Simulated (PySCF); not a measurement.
Match the calculated data to a structure.

All candidates are C4H8F2Si.

| technique | computed result |
| --- | --- |
| Valence photoelectron | vertical ionisation energy: 10.38 eV [ΔSCF CAM-B3LYP/def2-SVPD] |
| Rotational structure | rotational constants A, B, C: 2.703, 2.225, 1.552 GHz [PBE0-D3(BJ)/def2-SVP] |
| Triplet | lowest triplet excitation (Tamm–Dancoff): 6.89 eV [TDA CAM-B3LYP/def2-SVPD] |
| 1H NMR | chemical shifts (computed TMS as zero) by class: 5.02 (1 H), 4.64 (1 H), 4.40 (1 H), 4.11 (1 H), 2.17 (1 H), 1.43 (1 H), 1.08 (1 H), 0.82 (1 H) ppm [GIAO PBE0/pcSseg-1] |
| 13C NMR | chemical shifts (computed TMS as zero) by class: 95.8 (1 C), 91.6 (1 C), 28.7 (1 C), 4.1 (1 C) ppm [GIAO PBE0/pcSseg-1] |
| Polarisability | 72.5 au [CAM-B3LYP/def2-SVPD] |
| UV, first state | lowest singlet excitation: 7.43 eV (167 nm, f = 0.018) [TDDFT CAM-B3LYP/def2-SVPD] |
| NMR, other nuclei | isotropic shieldings of nuclei other than C and H, by class: 388 (1 F), 442 (1 F), 389 (1 Si) ppm [GIAO PBE0/pcSseg-1] |

The electronic properties come from PySCF, for the isolated species, density fitting. Levels stand in brackets. Isolated species at its PBE0-D3(BJ)/def2-SVP geometry (one conformer only). NMR classes are plain means over equivalent atoms (diastereotopic ones count apart unless rotation or inversion swaps them), as if these changed places fast.

Question: Which candidate is it?
A. `F[C@@H]1CC[SiH2][C@@H]1F`
B. `FC(F)C[C@H]1C[SiH2]1`
C. `C=C([SiH3])CC(F)F`
D. `FC(F)[C@@H]1CC[SiH2]1`
E. `F[C@@H]1C[SiH2][C@H](F)C1`

Answer: A. It is `F[C@@H]1CC[SiH2][C@@H]1F`. Numbering: `[F:1][C@@H:2]1[CH2:3][CH2:4][SiH2:5][C@@H:6]1[F:7]`. Its formula, C4H8F2Si, gives 1 degree of unsaturation: 1 ring and 0 π bonds in the structure found. 4 carbons fall into 4 classes; from least to most shielded: sp3 C–F carbon [C2] (95.8 ppm), sp3 C–F carbon [C6] (91.6 ppm), ring CH2 carbon [C3] (28.7 ppm), ring sp3 carbon bound to silicon [C4] (4.1 ppm). Hydrogen classes from least to most shielded: 1 H on an sp3 C–F carbon, C2 (5.02 ppm), 1 H on an sp3 C–F carbon, C6 (4.64 ppm), 1 H on an SiH2 silicon, Si5 (4.40 ppm), 1 H on an SiH2 silicon, Si5 (4.11 ppm), 1 H on a ring CH2 carbon, C3 (2.17 ppm), 1 H on an sp3 carbon bound to silicon, C4 (1.43 ppm), 1 H on a ring CH2 carbon, C3 (1.08 ppm), 1 H on an sp3 carbon bound to silicon, C4 (0.82 ppm). The other shieldings belong to: 388 ppm, alkyl fluorine [F1]; 442 ppm, alkyl fluorine [F7]; 389 ppm, SiH2 silicon [Si5]. The first electron is taken from the HOMO, whose largest Löwdin shares are 0.24 on an sp3 C–F carbon, 0.19 on the SiH2 silicon, 0.19 on an alkyl fluorine and 0.15 on the sp3 carbon bound to silicon. The optimised geometry has point group C1 and is an asymmetric top.

The others, at the same levels:
- `FC(F)C[C@H]1C[SiH2]1` fails: its computed 13C shifts are 120.1 (1 C), 40.8 (1 C), 1.4 (1 C), -2.4 (1 C) ppm, 1H shifts are 5.72 (1 H), 2.79 (1 H), 2.66 (1 H), 2.38 (1 H), 0.99 (1 H), 0.81 (1 H), 0.55 (1 H), 0.25 (1 H) ppm and lowest singlet excitation is 6.38 eV (194 nm, f = 0.049) (against 7.43 eV).
- `F[C@@H]1C[SiH2][C@H](F)C1` fails: its computed 13C shifts are 89.5 (1 C), 84.1 (1 C), 43.5 (1 C), 17.7 (1 C) ppm, 1H shifts are 4.81 (1 H), 4.44 (1 H), 4.39 (1 H), 4.18 (1 H), 2.68 (1 H), 1.98 (1 H), 1.49 (1 H), 1.41 (1 H) ppm and vertical ionisation energy is 10.55 eV (against 10.38 eV).
- `FC(F)[C@@H]1CC[SiH2]1` fails: its computed 13C shifts are 122.0 (1 C), 31.7 (1 C), 25.0 (1 C), 7.2 (1 C) ppm, 1H shifts are 5.70 (1 H), 4.85 (1 H), 4.67 (1 H), 2.47 (1 H), 2.10 (1 H), 1.93 (1 H), 1.22 (1 H), 0.96 (1 H) ppm and lowest singlet excitation is 7.26 eV (171 nm, f = 0.024) (against 7.43 eV).
- `C=C([SiH3])CC(F)F` fails: its computed 13C shifts are 145.9 (1 C), 144.3 (1 C), 120.4 (1 C), 48.7 (1 C) ppm, 1H shifts are 6.15 (1 H), 6.14 (1 H), 5.57 (1 H), 4.22 (3 H), 2.60 (2 H) ppm and lowest singlet excitation is 6.79 eV (183 nm, f = 0.017) (against 7.43 eV).

Each candidate is one conformer, not necessarily the lowest. The conformers computed, where there is a choice (atom-mapped SMILES and torsion angles):
- `[F:1][CH:2]([F:3])[CH2:4][C@H:5]1[CH2:6][SiH2:7]1`: F1–C2–C4–C5 66°, C2–C4–C5–C6 -159°
- `[F:1][CH:2]([F:3])[C@@H:4]1[CH2:5][CH2:6][SiH2:7]1`: F1–C2–C4–C5 176°
- `[CH2:1]=[C:2]([SiH3:3])[CH2:4][CH:5]([F:6])[F:7]`: C1–C2–C4–C5 121°, C2–C4–C5–F6 62°

The conformers of `F[C@@H]1CC[SiH2][C@@H]1F` and `F[C@@H]1C[SiH2][C@H](F)C1` aren't listed.

Wall time of the runs with 15 atoms in the input: PBE0-D3(BJ)/def2-SVP geometry optimisation, 31 s; PBE0/pcSseg-1 NMR shielding (5 runs), 21 to 51 s each; TDDFT CAM-B3LYP/def2-SVPD (5 runs), 2.5 to 8.1 min each. They ran on one thread of Arm Neoverse N1 or Intel Xeon Platinum 8581C. The times give a sense of scale, and aren't a controlled comparison. The hosts were shared with other jobs.
